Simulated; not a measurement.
Spin states of [Ti(OH)4]+, started from a rough parent molecule geometry. Each multiplicity (2, 4) was relaxed separately from this start (or a copy with other small noise):

```xyz
9

Ti    -0.0246    -0.0790    -0.0586
O      1.3241    -0.3867    -1.0709
H      2.2978    -0.1569    -1.2250
O      0.5304     0.0714     1.6167
H      0.5792     0.8276     2.1889
O     -0.7255     1.3833    -0.4487
H     -1.2625     1.5172    -1.2706
O     -1.1644    -1.3236    -0.2013
H     -1.5546    -1.8535     0.4696
```

Charge 1. Energies are electronic, without zero-point terms. Only these multiplicities were tried. The multiplicity alone is fixed; the spatial state is the one that the search reached.

Task: Give the order of the spin states from PBE0/def2-TZVP (unrestricted).

Result: Doublet < quartet. The doublet lies lowest; the quartet follows 77.1 kcal/mol above it.

```
state    ΔE (kcal/mol)  <S²>  point group                                                           bonding  Hessian
-------  -------------  ----  -----------  ----------------------------------------------------------------  -------
doublet            0.0  0.78           C2  same bonds, four-coordinate with largest angles of 119° and 116°  minimum
quartet           77.1  3.78           S4  same bonds, four-coordinate with largest angles of 131° and 131°  minimum
```

- doublet: distances Ti1–O2 1.886 Å, Ti1–O4 1.726 Å, Ti1–O6 1.885 Å, Ti1–O8 1.726 Å; angles at Ti1 74, 111, 111, 116, 116, 119°.
- quartet: distances Ti1–O2 1.914 Å, Ti1–O4 1.914 Å, Ti1–O6 1.914 Å, Ti1–O8 1.914 Å; angles at Ti1 71, 71, 131, 131, 131, 131°.
